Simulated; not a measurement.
All-electron atom: the hassium ion Hs3+ in [Rn] 5f14 6d4 7s1. Calculated with a radial shooting solver on a logarithmic mesh with Libxc functionals: Dirac Kohn-Sham, exchange-only PBE, spin-unpolarised, spherical densities, finite nucleus; open shells fill j = l - 1/2 first; Fermi nuclear charge, rms radius 5.97 fm (estimated from 0.836 A^(1/3) + 0.57 fm).

Normalised radial functions P(r) = r R(r) (large component), r in bohr:

```
   r/bohr * 6p1/2, o 5f5/2, + 6p3/2 (the largest magnitude, 1.2, reaches the edge; | marks zero, & curves that meet)
 0.002174                             &*
 0.002946                             & *
 0.004025                             o+*
 0.005455                             o+ *
 0.007453                             o + *
   0.0101                             o +  *
   0.0138                             o  + *
   0.0187                             o   +*
  0.02555                             o   *+
  0.03462                             |&  +
   0.0473                          *  |+o
  0.06411                      *   +  |   o
  0.08758                       &     |      o
   0.1187                         +   *           o
   0.1622                             |   +    *     o
   0.2198                             |       *+    o
   0.3002                        *    | +o
   0.4069               *o  +         |
   0.5559   o               +      *  |
   0.7534  o                          |     +          *
    1.029          o                  |                    +    *
    1.395                   o         |                  *  +
    1.906                         o   |       *    +
    2.583                            o| *  +
    3.528                             &+
    4.782                             &
    6.533                             &
```

6p1/2: eigenvalue -100.54 eV, 4 radial nodes at r = 0.0386, 0.117, 0.269, 0.585 bohr, <r> = 1.11 bohr, 90 % of the charge inside 1.58 bohr. 5f5/2: eigenvalue -74.102 eV, 1 radial node at r = 0.318 bohr, <r> = 0.792 bohr, 90 % of the charge inside 1.21 bohr. 6p3/2: eigenvalue -69.748 eV, 4 radial nodes at r = 0.0509, 0.142, 0.316, 0.686 bohr, <r> = 1.35 bohr, 90 % of the charge inside 1.93 bohr.

The run behind this took 0.21 s on one thread (processor not recorded).
